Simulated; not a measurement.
Reactions of C$_{2}$H$_{7}$BOS, SMILES `COBCS`.

Program: an electronic-structure code. Geometries: PBE0-D4/def2-TZVP. ΔE: electronic, gas phase. CCSD(T)/CBS is the MP2 limit (def2-TZVPP, def2-QZVPP) plus CCSD(T) − MP2 in def2-TZVPP, frozen cores. This one scheme is used for every species. One conformer a species, not always the lowest.

(1) Order these by ΔE at CCSD(T)/CBS, lowest first. (Best estimate.)
A. `COBCS` + H₂ → `BOC` + CH₃SH
B. `COBCS` + H–F → `COBF` + CH₃SH
C. `COBCS` + NH₃ → `NCS` + `BOC`
D. `COBCS` + `N=CBO` → `OB/C=N/CS` + `BOC`

Largest T1 diagnostic: 0.014, for `N=CBO`.

## Answers

(1) B (-32.0 kcal/mol), A (-2.0 kcal/mol), D (+16.2 kcal/mol), C (+21.6 kcal/mol).

Wall times of runs on species here: MP2/def2-QZVPP single point (6 runs), 5 to 49 s each. They ran on 2 to 4 threads of various Arm Neoverse and Intel Xeon processors (where recorded). Some shared hosts; development build.
